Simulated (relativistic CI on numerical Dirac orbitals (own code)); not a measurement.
# At75+: sensitivity of the levels to the model

Base calculation: Dirac-Coulomb-Breit CI, orbitals from a KLI potential per configuration, model QED, unscaled Slater integrals.

CI space (outside the closed core 1s2): 2s2 2p6, 2s2 2p5 3s, 2s2 2p5 3p, 2s2 2p5 3d, 2s 2p6 3s, 2s 2p6 3p, 2s 2p6 3d, 2s2 2p5 4s, 2s2 2p5 4p, 2s2 2p5 4d, 2s2 2p5 4f, 2s2 2p4 3s2, 2s2 2p4 3s 3p, 2s2 2p4 3s 3d, 2s2 2p4 3p2, 2s 2p6 4s. Levels of other configurations are missing.

Variants: (1) Breit term removed; (2) one mean potential for all configurations. Shifts of the energy above 2s2 2p6 1S_0, in eV, for the lowest level and the first level of each name with at least 55 % of one term (blank where a level changes its place among those of its configuration and J or its character, or is not in the variant):

| Level | Base | Δ(1) | Δ(2) |
| --- | --- | --- | --- |
| 2s2 2p6 1S_0 | 0.0 | 0.0 | 0.0 |
| 2s2 2p5 3s 3P°_2 | 11006.3 | +30.0 | -2.6 |
| 2s2 2p5 3s 1P°_1 | 11016.8 | +29.3 | -2.6 |
| 2s2 2p5 3p 3D_3 | 11931.1 | +31.8 | -2.5 |
| 2s2 2p5 3p 1P_1 | 11932.0 | +30.7 | -2.5 |
| 2s2 2p5 3p 3P_2 | 11947.3 | +28.8 | -2.5 |
| 2s2 2p5 3p 1S_0 | 12017.6 | +25.9 | -1.4 |
| 2s2 2p5 3d 3P°_0 | 12121.5 | +25.4 | -3.0 |
| 2s2 2p5 3d 3P°_1 | 12133.3 | +30.3 | -3.0 |
| 2s2 2p5 3d 3F°_4 | 12292.6 | +37.9 | -3.0 |
| 2s2 2p5 3d 3D°_3 | 12313.6 | +34.9 | -3.0 |
| 2s2 2p5 3d 1P°_1 | 12347.0 | +36.8 | -2.9 |
| 2s2 2p5 3s 3P°_0 | 13666.0 | +56.9 | -2.3 |
| 2s2 2p5 3s 3P°_1 | 13669.4 | +59.1 | -2.2 |
| 2s2 2p5 3p 3D_1 | 13846.0 | +53.0 | -2.2 |
| 2s2 2p5 3p 3P_0 | 13908.3 | +48.1 | -1.4 |
| 2s 2p6 3s 3S_1 | 14270.8 | +30.3 | -2.1 |
| 2s 2p6 3s 1S_0 | 14316.7 | +27.7 | -1.6 |
| 2s 2p6 3p 3P°_1 | 14462.7 | +24.0 | -2.1 |
| 2s 2p6 3p 3P°_0 | 14464.0 | +19.8 | -2.1 |
| 2s2 2p5 3d 3F°_2 | 14792.0 | +61.7 | -2.4 |
| 2s 2p6 3p 3P°_2 | 15204.5 | +30.2 | -2.1 |

At this charge energies of transitions that change n are usually good to better than 1 %, and those within a shell (Δn = 0) to a few per cent.

Ionisation energy from the two ground configurations alone: base 21209.1 eV; Breit term removed 21249 eV. The NIST ASD value (theoretical) is 21210 eV.

LS names give the leading component of a level, which can be under half, so a name can repeat, a term be missing and a line seem to break the LS rules.

Timing: 3 timed runs behind this took 0.21 to 0.42 s of wall time each, on one thread (processor not recorded).
